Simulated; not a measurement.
Cm62+, 34 electrons, occupied as [Ar] 3d10 4s2 4p4 (the NIST ground configuration).

All-electron calculation, scalar-relativistic Kohn-Sham, LB94 model potential, spin-polarised, spherical densities, finite nucleus; open shells are filled with parallel spins first (spin-orbit coupling, left out, can overturn this in heavy ions); Fermi nuclear charge, rms radius 5.8153 fm. Program: a radial shooting solver on a logarithmic mesh with Libxc functionals.

Energy parts (hartree):
kinetic: 34101.6011
electron-nucleus: -66279.7749
Hartree: 4587.7168
(The LB94 potential has no energy functional, so no total or exchange-correlation energy is given.)

Orbitals (lengths in bohr, moments of r in powers of bohr; <r^-3> diverges for s and p1/2):
orbital,occ.,eigenvalue (hartree),<r^4>,<r^-3>,<r>
1s up,1,-4883.757,1.548e-07,-,0.01279
1s down,1,-4883.746,1.548e-07,-,0.01279
2s up,1,-1041.368,0.00002057,-,0.05355
2s down,1,-1041.294,0.00002057,-,0.05355
2p up,3,-877.6678,0.00001949,57570,0.05046
2p down,3,-877.5676,0.00001950,57560,0.05046
3s up,1,-363.9998,0.0006812,-,0.1366
3s down,1,-363.9487,0.0006822,-,0.1366
3p up,3,-318.5201,0.0008147,14740,0.1408
3p down,3,-318.4836,0.0008159,14720,0.1409
3d up,5,-282.9374,0.0006093,1585,0.1277
3d down,5,-282.9036,0.0006101,1584,0.1278
4s up,1,-176.9239,0.009517,-,0.2713
4s down,1,-176.8044,0.009471,-,0.2709
4p up,3,-160.0008,0.01184,5210,0.2848
4p down,1,-159.8339,0.01178,5245,0.2844

The highest occupied level is 4p down at -4349.3 eV. Spin moment in Bohr magnetons: 2. For comparison, the ionisation energy in NIST's Atomic Spectra Database is 4239 eV (theoretical). In exact Kohn-Sham theory the highest level is minus the ionisation energy, but local and semilocal functionals leave it too shallow, through self-interaction and a potential that decays too fast; potentials with the right tail come closer.

The run behind this needed 0.15 s (wall time) on one thread (processor not recorded).
